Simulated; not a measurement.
Relaxation of a periodic cell of 35 atoms, B16H2N16O (surface hBN monolayer, adsorbate H2O), to a largest force component of 0.03 eV/Å in at most 60 steps.

Method: DFT PBE-D3(BJ), scalar-relativistic, plane waves, PAW. Settings: cutoff 420 eV, k mesh 2x2x1, gaussian smearing 0.05 eV, no spin polarisation.

```xyz
35
Lattice="10.0400 0.0000 0.0000 -5.0200 8.6949 0.0000 0.0000 0.0000 11.0000" Properties=species:S:1:pos:R:3
B 0.000 0.000 1.000
N 1.255 0.725 1.000
B -1.255 2.174 1.000
N 0.000 2.898 1.000
B -2.510 4.347 1.000
N -1.255 5.072 1.000
B -3.765 6.521 1.000
N -2.510 7.246 1.000
B 2.510 0.000 1.000
N 3.765 0.725 1.000
B 1.255 2.174 1.000
N 2.510 2.898 1.000
B 0.000 4.347 1.000
N 1.255 5.072 1.000
B -1.255 6.521 1.000
N 0.000 7.246 1.000
B 5.020 0.000 1.000
N 6.275 0.725 1.000
B 3.765 2.174 1.000
N 5.020 2.898 1.000
B 2.510 4.347 1.000
N 3.765 5.072 1.000
B 1.255 6.521 1.000
N 2.510 7.246 1.000
B 7.530 0.000 1.000
N 8.785 0.725 1.000
B 6.275 2.174 1.000
N 7.530 2.898 1.000
B 5.020 4.347 1.000
N 6.275 5.072 1.000
B 3.765 6.521 1.000
N 5.020 7.246 1.000
O -2.453 5.855 1.740
H -3.391 5.845 1.940
H -2.149 4.968 1.940
```

Problem. Where does it end, and by what steps?

Solution. It converged. The force dipped under the threshold on the way, but the program's further checks kept it going. Limits of this set-up: slab without dipole correction. After 32 steps the energy has fallen by 22.574 eV; O33 moved furthest, 2.51 Å. The start is strongly strained (largest force component 23 eV/Å), so its close contacts needn't be bonds. Parted: B5–O33, B5–H35, B7–O33, B7–H34, B15–O33.

```tsv
step	energy less start (eV)	largest force component (eV/Å)	accepted
0	0.0000	23.181	yes
2	-14.2061	10.908	yes
4	-19.0503	3.881	yes
6	-21.2730	1.553	yes
8	-22.1798	0.650	yes
10	-22.4936	0.265	yes
12	-22.5638	0.147	yes
14	-22.5691	0.131	yes
16	-22.5701	0.040	yes
18	-22.5713	0.108	yes
20	-22.5719	0.022	yes
22	-22.5722	0.192	no
24	-22.5729	0.168	yes
26	-22.5735	0.019	yes
28	-22.5716	0.365	no
30	-22.5741	0.107	yes
32	-22.5744	0.002	yes
```

```xyz
35
Lattice="10.0400 0.0000 0.0000 -5.0200 8.6949 0.0000 0.0000 0.0000 11.0000" Properties=species:S:1:pos:R:3
B -0.056 0.032 0.822
N 1.200 0.756 0.821
B -1.310 2.205 0.821
N -0.055 2.930 0.824
B -2.568 4.375 0.826
N -1.311 5.103 0.856
B -3.821 6.554 0.824
N -2.566 7.277 0.822
B 2.455 0.033 0.821
N 3.709 0.756 0.819
B 1.200 2.205 0.823
N 2.455 2.930 0.823
B -0.052 4.377 0.833
N 1.200 5.103 0.827
B -1.310 6.557 0.828
N -0.055 7.277 0.821
B 4.965 0.032 0.819
N 6.219 0.756 0.818
B 3.709 2.205 0.821
N 4.964 2.930 0.821
B 2.455 4.378 0.825
N 3.710 5.103 0.825
B 1.200 6.553 0.825
N 2.454 7.277 0.823
B 7.474 0.032 0.820
N 8.730 0.756 0.821
B 6.219 2.204 0.818
N 7.474 2.929 0.816
B 4.963 4.378 0.824
N 6.219 5.103 0.829
B 3.709 6.553 0.824
N 4.965 7.277 0.825
O -1.836 5.182 4.073
H -2.793 5.331 4.052
H -1.587 5.151 3.132
```

Whether the end is a true minimum wasn't checked by a vibrational analysis.

Run time: 5.4 min on 2 threads of Arm Neoverse V1, with other jobs on the host, peak memory 1.6 GiB.
